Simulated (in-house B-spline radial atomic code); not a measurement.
Configurations of Ra3+, with energies counted from [Xe] 4f14 5d10 6s2 (6p1/2)2 (6p3/2)3. All numbers are computed (Dirac-Hartree-Fock, average of each configuration as written; Fermi nucleus of rms radius 5.7211 fm) with an all-electron radial atomic-structure program (B-spline basis), not measured. Energies include first-order Breit, QED and recoil terms.

Occupations are held fixed; configurations that lie above the ionisation limit could autoionise.

```csv
configuration,E - E(ref) (eV),highest orbital,its <r> (bohr)
[Xe] 4f14 5d10 6s2 (6p1/2)1 (6p3/2)4,6.17,6p3/2,2.058
[Xe] 4f14 5d10 6s1 (6p1/2)1 (6p3/2)4 (6f7/2)1,60.03,6f7/2,5.413
[Xe] (4f5/2)6 (4f7/2)7 5d10 6s2 (6p1/2)2 (6p3/2)3 (7d3/2)1,299.3,7d3/2,5.652
[Xe] (4f5/2)5 (4f7/2)8 5d10 6s2 (6p1/2)1 (6p3/2)4 (6g7/2)1,321.48,6g7/2,10.83
[Kr] (4d3/2)4 (4d5/2)5 4f14 5s2 5p6 5d10 6s2 (6p1/2)2 (6p3/2)3 (8f5/2)1,635.97,8f5/2,13.24
[Kr] (4d3/2)4 (4d5/2)5 4f14 5s2 5p6 5d10 6s2 (6p1/2)2 (6p3/2)3 (9g9/2)1,638.82,9g9/2,27.57
[Kr] (4d3/2)3 (4d5/2)6 4f14 5s2 5p6 5d10 6s2 (6p1/2)1 (6p3/2)4 (8p3/2)1,671.02,8p3/2,7.394
[Kr] (4d3/2)3 (4d5/2)6 4f14 5s2 5p6 5d10 6s2 (6p1/2)1 (6p3/2)4 (10d5/2)1,677.67,10d5/2,18.53
```

(1) Order these further configurations by energy, lowest first.
A. [Kr] (4d3/2)3 (4d5/2)6 4f14 5s2 5p6 5d10 6s2 (6p1/2)1 (6p3/2)4 8s1
B. [Xe] 4f14 5d10 6s1 (6p1/2)1 (6p3/2)4 (9p3/2)1
C. [Xe] (4f5/2)6 (4f7/2)7 5d10 6s2 (6p1/2)1 (6p3/2)4 (8g9/2)1
D. [Kr] 4d10 4f14 5s2 (5p1/2)2 (5p3/2)3 5d10 6s2 (6p1/2)1 (6p3/2)4 (6g9/2)1
E. [Xe] 4f14 5d10 6s1 (6p1/2)2 (6p3/2)3 (10p1/2)1

(2) How far above the reference does [Kr] 4d10 4f14 5s2 (5p1/2)2 (5p3/2)3 5d10 6s2 (6p1/2)1 (6p3/2)4 9s1 lie?

(3) How far above the reference does [Kr] 4d10 4f14 5s2 (5p1/2)1 (5p3/2)4 5d10 6s2 (6p1/2)2 (6p3/2)3 (7d5/2)1 lie?

(4) How far above the reference does [Kr] 4d10 4f14 5s2 (5p1/2)1 (5p3/2)4 5d10 6s2 (6p1/2)2 (6p3/2)3 (9g7/2)1 lie?

Results:

(1) E (60.039 eV), B (64.73 eV), D (194.31 eV), C (316.21 eV), A (668.73 eV).

(2) 191.98 eV; its least bound orbital is 9s1/2 with <r> = 9.783 bohr.

(3) 219.36 eV; its least bound orbital is 7d5/2 with <r> = 5.775 bohr.

(4) 229.58 eV; its least bound orbital is 9g7/2 with <r> = 27.56 bohr.

Cost: 17 timed runs behind this took 1.4 to 3.5 s of wall time each (median 1.6 s), on one thread (processor not recorded).
